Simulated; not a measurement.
Total energies of Cu(NH3)(SeMe) (CH₆CuNSe) from the program at PBE-D4/def2-TZVP, gas phase (1 Eh = 27.2114 eV = 2625.5 kJ/mol). The reference geometry is relaxed at PBE-D4/def2-SVP.

```tsv
state	geometry	energy (Eh)
charge 0 singlet	reference	-4137.93297
charge 1 doublet	reference	-4137.68278
charge 0 triplet	relaxed at PBE-D4/def2-SVP	-4137.83877
free Cu atom (doublet)	–	-1640.24447
free N atom (quartet)	–	-54.53214
free H atom (doublet)	–	-0.49962
free Se atom (triplet)	–	-2401.12489
free C atom (triplet)	–	-37.79597
```

(1) Work out the vertical ionisation energy to the doublet.

(2) Which of the charge 0 states is lowest, and how far above it are the others?

(3) What is the binding energy per atom against free atoms?

(1) E(charge 1 doublet) − E(charge 0 singlet) = -4137.68278 − (-4137.93297) = 0.25019 Eh = 6.81 eV. For comparison, −ε of the highest occupied level is 3.80 eV at this level, 3.01 eV less.

(2) The singlet. triplet: -4137.83877 − (-4137.93297) = 0.09420 Eh = 247.3 kJ/mol.

(3) Atoms: 1 × (-1640.24447) + 1 × (-54.53214) + 6 × (-0.49962) + 1 × (-2401.12489) + 1 × (-37.79597) = -4136.69519 Eh. Binding: -4136.69519 − (-4137.93297) = 1.23778 Eh = 33.68 eV, or 3.37 eV for each of 10 atoms (no zero-point energy, no counterpoise term).

Run times: 3 timed runs behind this (PBE-D4/def2-TZVP single point; inputs of 10 atoms) took 3.1 to 5.5 s of wall time each, on 4 threads of Arm Neoverse V1. Launch command: `dft run in.yaml --threads 4 --pin off --events-out ev --progress --plain --max-ram 3916MiB`. The hosts were shared, so the times are rough. The program was a development build.
